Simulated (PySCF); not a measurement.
# Ionisation energy of Fr(69+) by level of theory

Fr(69+) [Ar] (1S) → Fr(70+) [Ne] 3s2 3p5 (2P), as a difference of total energies. All numbers are calculated (PySCF 2.14, scalar relativity by spin-free X2C-1e, in an even-tempered Gaussian basis (17 s from 22 bohr⁻², ratio 2.5; 13 p from 29 bohr⁻², ratio 2.5; 4 d from 110 bohr⁻², ratio 2.7; 4 f from 170 bohr⁻², ratio 2.7)). Correlated levels: outer shells: 1s2 frozen; virtual orbitals above 40 to 60 times the deepest correlated orbital energy dropped. The calculations carry no spin-orbit coupling.

| method | ionisation energy (eV) |
| --- | --- |
| UHF | 8731.4 |
| LDA | 8731.0 |
| PBE | 8732.3 |
| PBE0 | 8732.6 |
| r2SCAN | 8734.2 |
| M06 | 8733.4 |
| PBEsol | 8731.3 |
| MP2 (outer shells) | 8732.7 |
| SCS-MP2 (outer shells) | 8732.5 |

A first-order spin-orbit estimate (lowest level to lowest level, LS coupling) adds -230.0 eV.

Breit and QED terms and the two-electron picture change are absent.

For comparison: 8500 ± 50 eV (theoretical estimate listed by NIST; NIST Atomic Spectra Database, ionization energies).
